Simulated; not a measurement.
Born–Oppenheimer molecular dynamics of C2H9NOSi2 (15 atoms, charge 0, multiplicity 1). It starts from a relaxed structure.

These are results of RKS PBE0-D4/STO-3G, not measurements.

- ensemble: NVE (velocity Verlet)
- time step: 0.25 fs
- steps asked: 166
- starting velocities drawn for: 100 K
- seed: 512676

Frames 2.5 fs apart, positions in Å, forces in eV/Å.

Velocities at 5.0 fs (Å/ps):

```
C -1.06 0.95 -0.51
N -2.46 -2.13 3.54
Si -0.49 1.34 -1.85
O 2.19 -0.31 1.24
Si 0.21 0.43 1.35
C 1.92 -1.55 -2.08
H 1.24 -8.57 4.88
H -5.32 1.59 2.59
H -7.32 -3.02 8.99
H -1.29 10.73 -15.56
H -8.93 -3.29 -7.24
H 10.54 7.80 -2.81
H -1.56 -5.30 -1.05
H 1.88 -0.70 -11.87
H 7.90 -6.78 -1.95
```

```xyz
15
Properties=species:S:1:pos:R:3:forces:R:3 time_fs=5.0 energy_less_start_eV=0.062 T=63
C -1.755 0.638 1.623 -0.27 -0.15 0.19
N -1.182 -0.488 1.331 0.09 0.27 -0.51
Si -0.962 -0.777 -0.487 -0.36 -0.07 0.82
O -1.519 -2.364 -0.781 -0.29 0.26 -0.38
Si 1.228 -0.410 -0.924 -0.02 -0.35 -0.10
C 1.811 1.180 -0.171 -0.13 0.36 0.29
H -2.176 1.396 0.926 0.17 -0.07 -0.12
H -1.934 0.904 2.683 0.12 -0.06 -0.02
H -1.903 0.072 -1.208 0.29 -0.07 -0.05
H -0.951 -2.946 -0.187 0.29 -0.25 0.29
H 1.372 -0.378 -2.354 0.14 0.10 -0.21
H 2.107 -1.451 -0.439 -0.24 -0.13 0.01
H 2.883 1.317 -0.342 -0.09 0.20 -0.11
H 1.651 1.193 0.911 0.03 -0.14 0.04
H 1.249 2.029 -0.568 0.26 0.12 -0.14
15
Properties=species:S:1:pos:R:3:forces:R:3 time_fs=7.5 energy_less_start_eV=0.111 T=34
C -1.758 0.639 1.622 -0.02 -0.72 0.75
N -1.188 -0.493 1.339 0.11 0.36 -0.64
Si -0.964 -0.774 -0.490 -0.24 -0.32 1.23
O -1.515 -2.364 -0.779 -0.64 0.65 -0.76
Si 1.228 -0.409 -0.921 -0.03 -0.37 -0.75
C 1.816 1.176 -0.176 -0.03 0.10 -0.14
H -2.171 1.379 0.929 -0.07 0.42 -0.52
H -1.943 0.906 2.687 0.15 -0.07 -0.19
H -1.914 0.064 -1.189 0.15 0.11 -0.24
H -0.936 -2.937 -0.208 0.66 -0.63 0.65
H 1.354 -0.383 -2.373 0.13 0.11 0.30
H 2.126 -1.436 -0.445 -0.26 -0.22 0.03
H 2.880 1.310 -0.348 0.23 0.18 -0.12
H 1.655 1.187 0.891 -0.06 -0.08 0.65
H 1.273 2.021 -0.579 -0.05 0.47 -0.26
15
Properties=species:S:1:pos:R:3:forces:R:3 time_fs=10.0 energy_less_start_eV=0.107 T=37
C -1.762 0.638 1.625 -0.15 -0.39 -0.10
N -1.194 -0.496 1.344 0.15 0.32 -0.72
Si -0.966 -0.771 -0.491 -0.03 -0.33 1.49
O -1.512 -2.362 -0.780 0.53 -0.75 0.38
Si 1.229 -0.409 -0.920 -0.13 -0.36 -0.95
C 1.820 1.174 -0.181 -0.02 0.62 0.21
H -2.168 1.381 0.906 0.13 0.02 0.02
H -1.944 0.904 2.681 0.05 0.06 0.10
H -1.915 0.062 -1.183 0.05 0.20 -0.32
H -0.891 -2.955 -0.199 -0.60 0.65 -0.56
H 1.343 -0.381 -2.376 0.14 0.09 0.39
H 2.129 -1.434 -0.450 -0.25 -0.25 0.05
H 2.888 1.313 -0.361 0.07 0.03 0.01
H 1.657 1.177 0.903 0.04 0.06 -0.07
H 1.296 2.037 -0.603 0.03 0.04 0.07
15
Properties=species:S:1:pos:R:3:forces:R:3 time_fs=12.5 energy_less_start_eV=0.102 T=39
C -1.766 0.634 1.628 -0.25 0.06 -0.70
N -1.199 -0.498 1.345 0.17 0.19 -0.72
Si -0.968 -0.769 -0.489 -0.09 -0.21 1.33
O -1.508 -2.362 -0.779 0.35 -0.50 0.19
Si 1.229 -0.410 -0.920 -0.22 -0.33 -0.53
C 1.824 1.174 -0.185 0.19 0.96 0.37
H -2.157 1.386 0.884 0.25 -0.32 0.52
H -1.942 0.905 2.680 -0.02 0.11 0.19
H -1.913 0.071 -1.196 0.15 0.07 -0.17
H -0.874 -2.945 -0.215 -0.42 0.39 -0.35
H 1.341 -0.374 -2.359 0.17 0.07 -0.06
H 2.118 -1.447 -0.451 -0.23 -0.20 0.05
H 2.900 1.317 -0.373 -0.21 -0.13 0.15
H 1.661 1.171 0.911 0.11 0.18 -0.57
H 1.321 2.055 -0.624 0.05 -0.35 0.33
15
Properties=species:S:1:pos:R:3:forces:R:3 time_fs=15.0 energy_less_start_eV=0.085 T=50
C -1.771 0.630 1.628 -0.02 -0.06 0.01
N -1.203 -0.499 1.344 0.16 0.04 -0.62
Si -0.970 -0.768 -0.484 -0.21 -0.08 0.90
O -1.503 -2.363 -0.778 -0.82 0.82 -0.84
Si 1.229 -0.411 -0.922 -0.27 -0.23 -0.05
C 1.830 1.179 -0.188 0.39 0.38 -0.11
H -2.134 1.375 0.888 -0.04 0.11 0.16
H -1.941 0.911 2.689 0.00 -0.02 -0.19
H -1.901 0.085 -1.218 0.28 -0.11 0.04
H -0.876 -2.917 -0.247 0.81 -0.86 0.74
H 1.349 -0.363 -2.345 0.18 0.03 -0.45
H 2.093 -1.471 -0.450 -0.20 -0.08 0.02
H 2.901 1.315 -0.377 -0.01 -0.15 0.14
H 1.671 1.175 0.891 0.00 0.22 0.10
H 1.346 2.056 -0.626 -0.26 -0.01 0.14
15
Properties=species:S:1:pos:R:3:forces:R:3 time_fs=17.5 energy_less_start_eV=0.053 T=69
C -1.776 0.626 1.627 0.26 -0.26 0.48
N -1.206 -0.500 1.340 0.11 -0.04 -0.44
Si -0.973 -0.767 -0.477 0.03 0.01 0.56
O -1.500 -2.363 -0.780 0.04 -0.07 -0.08
Si 1.228 -0.413 -0.924 -0.30 -0.04 -0.14
C 1.837 1.186 -0.191 0.27 -0.27 -0.27
H -2.113 1.371 0.900 -0.30 0.54 -0.30
H -1.940 0.917 2.688 -0.01 -0.11 -0.21
H -1.874 0.092 -1.239 0.17 -0.13 0.11
H -0.843 -2.927 -0.246 -0.11 -0.03 -0.02
H 1.368 -0.351 -2.354 0.11 -0.03 -0.18
H 2.056 -1.500 -0.447 -0.11 0.02 0.01
H 2.902 1.304 -0.372 0.32 -0.03 0.02
H 1.681 1.192 0.877 -0.09 0.15 0.60
H 1.358 2.057 -0.621 -0.39 0.31 -0.13
15
Properties=species:S:1:pos:R:3:forces:R:3 time_fs=20.0 energy_less_start_eV=0.051 T=70
C -1.781 0.621 1.629 0.16 0.30 -0.34
N -1.209 -0.501 1.334 0.02 -0.05 -0.23
Si -0.976 -0.765 -0.469 0.43 -0.10 0.29
O -1.498 -2.362 -0.782 0.77 -0.80 0.51
Si 1.226 -0.416 -0.926 -0.31 0.15 -0.46
C 1.845 1.192 -0.195 0.00 -0.07 0.39
H -2.107 1.394 0.900 -0.12 0.01 0.08
H -1.940 0.917 2.677 -0.07 -0.09 0.24
H -1.838 0.093 -1.254 -0.11 0.02 0.04
H -0.815 -2.940 -0.245 -0.90 0.68 -0.62
H 1.393 -0.341 -2.373 0.00 -0.11 0.33
H 2.013 -1.529 -0.443 0.02 0.07 0.01
H 2.920 1.291 -0.367 0.07 0.10 -0.04
H 1.686 1.217 0.891 0.01 0.02 -0.16
H 1.349 2.071 -0.622 0.02 -0.13 -0.04
15
Properties=species:S:1:pos:R:3:forces:R:3 time_fs=22.5 energy_less_start_eV=0.067 T=60
C -1.784 0.618 1.629 0.03 0.77 -0.60
N -1.212 -0.502 1.327 -0.09 0.05 0.01
Si -0.978 -0.764 -0.461 0.61 -0.30 -0.14
O -1.493 -2.364 -0.783 -0.35 0.39 -0.35
Si 1.224 -0.417 -0.929 -0.29 0.29 -0.31
C 1.854 1.198 -0.198 0.00 0.04 0.63
H -2.109 1.418 0.903 0.05 -0.46 0.38
H -1.943 0.911 2.679 -0.06 -0.13 0.24
H -1.808 0.095 -1.267 -0.30 0.10 0.01
H -0.829 -2.922 -0.273 0.28 -0.37 0.30
H 1.418 -0.336 -2.374 -0.07 -0.14 0.38
H 1.972 -1.553 -0.439 0.14 0.11 0.01
H 2.940 1.284 -0.364 -0.35 0.18 -0.06
H 1.693 1.243 0.898 0.07 -0.11 -0.53
H 1.340 2.079 -0.625 0.34 -0.41 0.00
15
Properties=species:S:1:pos:R:3:forces:R:3 time_fs=25.0 energy_less_start_eV=0.079 T=53
C -1.787 0.618 1.626 0.17 0.34 0.35
N -1.215 -0.503 1.321 -0.21 0.24 0.27
Si -0.978 -0.764 -0.452 0.58 -0.24 -0.69
O -1.489 -2.365 -0.784 -0.70 0.75 -0.59
Si 1.221 -0.419 -0.932 -0.22 0.38 0.37
C 1.862 1.203 -0.197 0.00 -0.57 0.08
H -2.109 1.418 0.926 -0.09 -0.09 -0.06
H -1.950 0.897 2.692 0.01 -0.22 -0.22
H -1.794 0.102 -1.278 -0.26 -0.01 0.14
H -0.832 -2.923 -0.286 0.63 -0.66 0.57
H 1.439 -0.340 -2.356 -0.07 -0.12 -0.09
H 1.938 -1.571 -0.434 0.21 0.16 0.01
H 2.943 1.287 -0.364 -0.15 0.19 -0.11
H 1.702 1.263 0.880 -0.04 -0.15 0.19
H 1.348 2.066 -0.630 0.15 0.01 -0.22
15
Properties=species:S:1:pos:R:3:forces:R:3 time_fs=27.5 energy_less_start_eV=0.105 T=37
C -1.790 0.619 1.625 0.35 -0.34 0.78
N -1.219 -0.503 1.315 -0.25 0.38 0.47
Si -0.978 -0.764 -0.445 0.51 -0.03 -1.11
O -1.487 -2.363 -0.788 0.58 -0.60 0.41
Si 1.218 -0.419 -0.935 -0.09 0.43 0.89
C 1.871 1.206 -0.196 -0.25 -0.96 -0.30
H -2.115 1.414 0.945 -0.23 0.35 -0.46
H -1.956 0.870 2.696 0.00 -0.10 -0.18
H -1.796 0.107 -1.280 -0.14 -0.18 0.28
H -0.806 -2.954 -0.273 -0.73 0.64 -0.46
H 1.456 -0.351 -2.342 -0.06 -0.09 -0.45
H 1.917 -1.580 -0.428 0.23 0.18 0.01
H 2.938 1.301 -0.371 0.30 0.10 -0.13
H 1.709 1.275 0.871 -0.11 -0.11 0.54
H 1.365 2.053 -0.647 -0.11 0.32 -0.28
15
Properties=species:S:1:pos:R:3:forces:R:3 time_fs=30.0 energy_less_start_eV=0.086 T=49
C -1.790 0.619 1.628 0.11 -0.10 -0.03
N -1.224 -0.501 1.311 -0.15 0.31 0.53
Si -0.976 -0.764 -0.441 0.38 -0.08 -1.27
O -1.484 -2.363 -0.790 0.30 -0.31 0.21
Si 1.215 -0.418 -0.936 0.15 0.42 0.65
C 1.878 1.204 -0.197 -0.36 -0.38 -0.12
H -2.132 1.425 0.941 0.01 -0.09 -0.01
H -1.963 0.839 2.691 -0.09 0.16 0.28
H -1.807 0.104 -1.266 -0.11 -0.17 0.25
H -0.815 -2.955 -0.280 -0.42 0.40 -0.24
H 1.470 -0.367 -2.352 -0.14 -0.06 -0.17
H 1.910 -1.578 -0.422 0.23 0.15 0.02
H 2.948 1.321 -0.385 0.09 -0.10 0.03
H 1.711 1.280 0.888 0.01 -0.07 -0.25
H 1.378 2.055 -0.678 0.01 -0.08 0.13
15
Properties=species:S:1:pos:R:3:forces:R:3 time_fs=32.5 energy_less_start_eV=0.113 T=33
C -1.790 0.619 1.630 -0.28 0.32 -0.16
N -1.230 -0.498 1.310 0.05 0.07 0.48
Si -0.973 -0.765 -0.439 0.25 -0.31 -1.15
O -1.479 -2.364 -0.792 -0.91 1.00 -0.72
Si 1.212 -0.417 -0.936 0.42 0.37 0.15
C 1.883 1.200 -0.198 -0.09 0.08 -0.32
H -2.149 1.431 0.936 0.21 -0.42 0.36
H -1.975 0.815 2.700 -0.07 0.25 0.13
H -1.825 0.091 -1.238 -0.17 0.00 0.05
H -0.843 -2.938 -0.296 0.87 -0.81 0.75
H 1.474 -0.386 -2.371 -0.24 -0.03 0.33
H 1.916 -1.567 -0.415 0.19 0.10 0.03
H 2.962 1.334 -0.397 -0.33 -0.29 0.19
H 1.713 1.280 0.893 0.06 -0.03 -0.54
H 1.391 2.054 -0.702 0.05 -0.31 0.41
```

Of the whole run (42 fs, mean temperature of the second half 51 K): The conserved energy stayed within 0.018 meV per atom of its start (net change 0.017 meV per atom), so the integration is sound. A run of 0.042 ps of so small a system gives no equilibrium averages. Limits of this set-up: minimal basis.

Time of the run: 5.9 min on 1 thread of Arm Neoverse V2, on a shared host, peak memory 0.23 GiB.
